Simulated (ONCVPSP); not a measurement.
# Pd: ONCV pseudisation with PBE, fully relativistic reference atom.

```json
{
  "Element": "Pd (Z = 46)",
  "Generator": "ONCVPSP 4.0.1",
  "Type": "optimised norm-conserving Vanderbilt (ONCV)",
  "Functional": "PBE",
  "Relativity": "fully relativistic",
  "Frozen core": "[Kr]",
  "Valence charge": "10",
  "Reference configuration": "4d10",
  "Partial waves": "s scattering state at 0.03 Ha: rc 1.65 bohr, ncon 4, nbas 7, qcut 4.8 1/bohr, 1 projector; p scattering state at 0.3 Ha: rc 1.60 bohr, ncon 4, nbas 7, qcut 4.8 1/bohr, 1 projector; 4d: rc 1.85 bohr, ncon 4, nbas 9, qcut 8.8 1/bohr, 1 projector",
  "Local potential": "polynomial inside 1.55 bohr (lpopt 5, dvloc0 6 Ha)",
  "Core correction": "Teter function, fcfact 4.75, rcfact 1.2"
}
```

Open shells are filled in proportion to 2j + 1.

All-electron outer shells of the reference configuration (PBE, scalar-relativistic, ld1.x):

| shell | level (eV) | outermost node (bohr) | outermost maximum (bohr) |
| --- | --- | --- | --- |
| 4d | -4.05 | 0.45 | 1.10 |

Question: Does the generator finish with these settings?

Answer: No. ONCVPSP 4.0.1 stopped with "optimize: ERROR ps0norm > uunorm, code will stop": the continuity conditions at rc already need more norm inside rc than the all-electron wave has, so norm conservation cannot be met. It happened in the s channel.

The ONCVPSP run behind this lasted 0.33 s of wall time on one thread (processor not recorded).
